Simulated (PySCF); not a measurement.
Q: Write Cartesian coordinates for PhCHF2, `FC(F)c1ccccc1` as optimised with PBE0-D3(BJ)/def2-SVP.

A: 
```
atom  x, y, z in Å
F1     2.5642   -0.5018    1.3473
C2     2.1924   -0.0629    0.1209
F3     2.7014   -0.9369   -0.7776
C4     0.6977   -0.0018    0.0139
C5    -0.0379   -1.1848   -0.1013
C6    -1.4266   -1.1346   -0.1624
C7    -2.0862    0.0947   -0.1084
C8    -1.3545    1.2747    0.0039
C9     0.0376    1.2251    0.0636
H10    2.6640    0.9215   -0.0467
H11    0.4863   -2.1417   -0.1504
H12   -2.0010   -2.0595   -0.2540
H13   -3.1772    0.1311   -0.1573
H14   -1.8682    2.2379    0.0428
H15    0.6149    2.1502    0.1499
```

Orientation and origin are arbitrary. Atoms count from 1 in this order. Of the pairs four or more bonds apart, F3···H11 is among the closest relative to their van der Waals radii: 2.60 Å, 97 % of the sum of Bondi's values. The C–C distances run from 1.391 Å (C5–C6, aromatic) to 1.500 Å (C2–C4, drawn single), a spread of 0.109 Å. The 6-membered ring C4–C5–C6–C7–C8–C9 has internal angles of 119.9° to 120.2°; it is planar, 0.00 Å rms from its mean plane, widest ring torsion 0°.

Bonds between heavy atoms (Å): F1–C2 1.355, C2–F3 1.353, C2–C4 1.500, C4–C5 1.398, C5–C6 1.391, C6–C7 1.396, C7–C8 1.393, C8–C9 1.394, C4–C9 1.394.

Computed, not measured: PySCF 2.14.0, PBE0-D3(BJ)/def2-SVP geometry optimisation, gas phase.

Point group: C1 (no symmetry element, even within 0.4 Å). No frequency check. The numbers are those of one conformer (F1–C2–C4–C5 -74°).

Hardware: Arm Neoverse V1, one thread, no GPU, shared host. Cost: 74 s wall. That covers the optimisation of the geometry.
